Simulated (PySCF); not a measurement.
From one molecule to another.

First species: C₈H₉N.
SMILES: `C=C1C[C@@](C)(C#N)C1=C`

Second species: C6H13FSi.
Structure used (GFN2-xTB), in Å, numbered top down from 1:
```xyz
21
C6H13FSi angstrom
C      1.909    1.968    0.346
C      1.623    0.885   -0.367
C      1.460    0.954   -1.856
Si     1.379   -0.809    0.433
C     -0.459   -1.328    0.161
F     -0.632   -1.601   -1.198
C     -1.468   -0.266    0.579
C     -2.909   -0.737    0.417
H      2.032    2.939   -0.111
H      2.038    1.931    1.415
H      1.530    1.979   -2.216
H      2.233    0.360   -2.341
H      0.500    0.539   -2.157
H      1.606   -0.752    1.880
H      2.215   -1.825   -0.213
H     -0.689   -2.274    0.665
H     -1.306    0.628   -0.028
H     -1.271   -0.005    1.620
H     -3.097   -1.018   -0.616
H     -3.101   -1.603    1.048
H     -3.603    0.054    0.693
```

Levels: PBE0/pcSseg-1 for dipole moment, HOMO energy, LUMO energy and HOMO–LUMO gap; GFN2-xTB for rotational constant A and rotational constant C. Geometries: GFN2-xTB. Each species is one conformer at its optimised geometry, gas phase, non-relativistic unless stated. Electronic properties by PySCF.

The conformers computed, where there is a choice (atom-mapped SMILES and torsion angles):
- `[CH2:1]=[C:2]([CH3:3])[SiH2:4][C@H:5]([F:6])[CH2:7][CH3:8]`: C1–C2–Si4–C5 115°, C2–Si4–C5–F6 70°, Si4–C5–C7–C8 -177°

```csv
property,column X,column Y
dipole moment,4.07 D,1.39 D
HOMO energy,-7.13 eV,-7.48 eV
LUMO energy,-1.57 eV,-0.16 eV
HOMO–LUMO gap,5.56 eV,7.32 eV
rotational constant A,2.489 GHz,2.359 GHz
rotational constant C,1.234 GHz,0.943 GHz
```

Task: Which column belongs to which species?

Result: Column X is the first species and column Y the second. The first has 18 atoms and 64 electrons, the second 21 and 72.

Task: How does each property change from the first species to the second?

Result: dipole moment -2.68 D; HOMO energy -0.35 eV; LUMO energy +1.41 eV; HOMO–LUMO gap +1.76 eV; rotational constant A -0.130 GHz; rotational constant C -0.291 GHz.

On the first: A dipole of 4.07 D is allowed in C1, and pure rotational transitions are dipole-allowed. In atomic units the dipole is 1.60 e·bohr (1 au = 2.5417 D).

On the second: In atomic units the dipole is 0.55 e·bohr (1 au = 2.5417 D). A dipole of 1.39 D is allowed in C1, and pure rotational transitions are dipole-allowed.

Of two timed runs behind this (PBE0/pcSseg-1 NMR shielding; inputs of 18 to 21 atoms), the shorter took 26 s of wall time and the longer 32 s, on one thread of Intel Xeon 6975P-C (where recorded). Some hosts were shared, so the times are rough.
